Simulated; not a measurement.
Values are calculated unless marked as measured or tabulated.
Species: the actinium ion Ac+. Configuration: [Rn] 6d2 (not the ground configuration). Level of theory: Dirac Kohn-Sham, PBE, spin-unpolarised, spherical densities, finite nucleus; open shells fill j = l - 1/2 first; Fermi nuclear charge, rms radius 5.6697 fm (a radial shooting solver on a logarithmic mesh with Libxc functionals).

Radial electron density D(r) = 4 pi r^2 rho(r):

r (bohr)  D(r) (e/bohr)
0.002738          65.63
0.003187          76.35
0.00374           88.28
0.004389          100.4
0.00511           111.4
0.005997          121.7
0.007037          129.7
0.008192          134.3
0.009614          135.7
0.01128           133.4
0.01313           128.7
0.01541           123.1
0.01809           119.5
0.02106           120.6
0.02471           128.2
0.029             141.7
0.03376           156.5
0.03961           168.2
0.04649           170.3
0.05412           162.0
0.06351           147.5
0.07453           137.7
0.08676           140.2
0.1018            153.6
0.1195            164.2
0.1391            157.9
0.1632            133.2
0.1916            107.0
0.223             98.73
0.2617            108.0
0.3071            116.4
0.3575            106.7
0.4195            80.36
0.4923            54.41
0.5732            40.89
0.6726            35.85
0.7893            31.67
0.9189            24.98
1.078             17.30
1.265             11.92
1.473             9.180
1.729             7.360
2.029             5.558
2.362             3.798
2.772             2.254
3.252             1.226
3.786            0.6604
4.443            0.3348
5.214            0.1589
6.07            0.06935
7.124           0.02383
8.36           0.006275
9.732          0.001310
11.42         0.0001753

D(r) has 4 maxima, at r = 0.00939, 0.0443, 0.122, 0.307 bohr, and minima at 0.0190, 0.0782, 0.219 bohr, inside which lie 2.06, 10.97, 30.10 electrons.

Timing: the run behind this needed 0.18 s on one thread (processor not recorded).
